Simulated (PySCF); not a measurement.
Species: (Me)3Ti-S-SiH3, C₃H₁₂SSiTi (singlet state).
Z-matrix (Å and degrees, PBE0-D3(BJ)/def2-SVP geometry), rows numbered from 1:
```
Ti
C   1  2.0490
C   1  2.0388  2  107.40
C   1  2.0480  2  108.58  3   113.18
S   1  2.3027  2  114.98  3  -120.50
Si  5  2.1362  1   93.44  2   -55.56
H   2  1.1035  1  109.69  3  -134.91
H   2  1.1047  1  107.78  3   -16.22
H   2  1.1028  1  111.56  3   103.62
H   3  1.1036  1  109.64  2    69.99
H   3  1.1036  1  109.03  2   -50.10
H   3  1.1032  1  109.21  2  -169.84
H   4  1.1039  1  108.18  2  -163.33
H   4  1.1014  1  113.39  2    75.40
H   4  1.1048  1  107.50  2   -45.57
H   6  1.4990  5  109.45  1    -3.25
H   6  1.4918  5  110.78  1   116.15
H   6  1.4917  5  110.28  1  -122.21
```

Method: PBE0-D3(BJ)/def2-SVP geometry optimisation, gas phase in PySCF.

Masses are those of the commonest isotopes; rigid-rotor values at the optimised geometry. 

Q: What are A, B and C (MHz)?

A: Ia = 229.31, Ib = 476.88, Ic = 516.13 u·Å²; 505379 MHz·u·Å²/I gives A = 2204, B = 1060, C = 979.2 MHz.

Q: Classify the top.

A: An asymmetric top: κ = (2 × 1060 − 2204 − 979.2)/(2204 − 979.2) = -0.87.

Q: What does the inertial defect say?

A: Not planar: Δ = Ic − Ia − Ib = -190.06 u·Å². For a rigid frame Δ = −2 Σ m c², so Σ m c² = 95.03 u·Å² lies off the ab plane: 28.94 from hydrogen and 66.09 from heavier atoms. The atom farthest from that plane is 2.55 Å away.

Q: Give the other two planar moments, Paa and Pbb, and the rms extents of the mass along the axes.

A: Paa = Σ m a² = (Ib + Ic − Ia)/2 = 381.85 and Pbb = Σ m b² = (Ia + Ic − Ib)/2 = 134.28 u·Å². With the mass M = 155.99 u, the rms extents √(P/M) along a, b and c are 1.56, 0.93, 0.78 Å.

Q: Give the coordinates in the principal-axis frame, origin at the centre of mass.

A: The sense of each axis is arbitrary; atoms in the order of the calculation.
```tsv
atom	mass (u)	a (Å)	b (Å)	c (Å)
Ti1	47.948	0.835	-0.060	0.010
C2	12.000	0.965	-1.490	1.472
C3	12.000	2.436	1.183	0.230
C4	12.000	1.105	-0.961	-1.809
S5	31.972	-1.081	1.215	0.066
Si6	27.977	-2.370	-0.486	-0.027
H7	1.008	0.764	-2.485	1.038
H8	1.008	1.995	-1.471	1.872
H9	1.008	0.254	-1.297	2.293
H10	1.008	3.360	0.651	-0.052
H11	1.008	2.499	1.505	1.284
H12	1.008	2.302	2.065	-0.419
H13	1.008	1.335	-0.176	-2.551
H14	1.008	0.227	-1.533	-2.148
H15	1.008	1.972	-1.640	-1.719
H16	1.008	-1.545	-1.730	-0.166
H17	1.008	-3.186	-0.600	1.217
H18	1.008	-3.271	-0.388	-1.212
```

Q: List the rotational levels J(Ka,Kc) to J = 5 (K).

A: Above 0(0,0), as E/k:
J = 1: 1(0,1) 0.098, 1(1,1) 0.153, 1(1,0) 0.157
J = 2: 2(0,2) 0.293, 2(1,2) 0.345, 2(1,1) 0.356, 2(2,1) 0.521, 2(2,0) 0.521
J = 3: 3(0,3) 0.586, 3(1,3) 0.632, 3(1,2) 0.655, 3(2,2) 0.815, 3(2,1) 0.815, 3(3,1) 1.099, 3(3,0) 1.099
J = 4: 4(0,4) 0.976, 4(1,4) 1.016, 4(1,3) 1.054, 4(2,3) 1.206, 4(2,2) 1.209, 4(3,2) 1.491, 4(3,1) 1.491, 4(4,1) 1.888, 4(4,0) 1.888
J = 5: 5(0,5) 1.461, 5(1,5) 1.494, 5(1,4) 1.552, 5(2,4) 1.695, 5(2,3) 1.701, 5(3,3) 1.981, 5(3,2) 1.981, 5(4,2) 2.378, 5(4,1) 2.378, 5(5,1) 2.889, 5(5,0) 2.889
Those of J = 1 are B + C, A + C and A + B.

Q: Which lines would a microwave search look for?

A: The dipole components are |μa| = 0.89 D, |μb| = 1.28 D, |μc| = 0.02 D. Intensities carry the squares of the components, which stand as 0.48 : 1.00 : 0.00 (a : b : c). Some lines, for components of 0.1 D or more:

| type | branch | J(Ka,Kc) | MHz | lower level (cm⁻¹) |
| --- | --- | --- | --- | --- |
| b | Q | 1(1,0) ← 1(0,1) | 1225 | 0.068 |
| b | Q | 3(1,2) ← 3(0,3) | 1444 | 0.407 |
| a | R | 1(0,1) ← 0(0,0) | 2039 | 0.000 |
| b | R | 2(0,2) ← 1(1,1) | 2930 | 0.106 |
| b | Q | 2(2,0) ← 2(1,1) | 3437 | 0.248 |
| a | R | 2(1,2) ← 1(1,1) | 3997 | 0.106 |
| a | R | 2(0,2) ← 1(0,1) | 4074 | 0.068 |
| b | R | 2(1,2) ← 1(0,1) | 5141 | 0.068 |
| a | R | 3(1,3) ← 2(1,2) | 5993 | 0.240 |
| a | R | 3(2,1) ← 2(2,0) | 6133 | 0.362 |
| b | R | 3(3,0) ← 2(2,1) | 12042 | 0.362 |

Q: Estimate the classical rotational partition function at 50 K, 200 K and 298.15 K.

A: Point group C1, symmetry number σ = 1; q = (√π/σ)·√((kT/h)³/(ABC)), k/h = 20836.6 MHz/K: 39400 at 50 K, 315000 at 200 K, 574000 at 298.15 K.

Stationary, but not proved a minimum. These are rigid-rotor constants of the computed structure; measured ground-state constants (B0) also hold zero-point vibration. A rigid rotor knows nothing of internal rotation, which can split or shift real lines.

Cost: the PBE0-D3(BJ)/def2-SVP geometry optimisation behind this (18 atoms in its input) took 11 min of wall time on one thread of Arm Neoverse V1, with a peak memory of 0.7 GiB. The host was shared, so the time is rough.
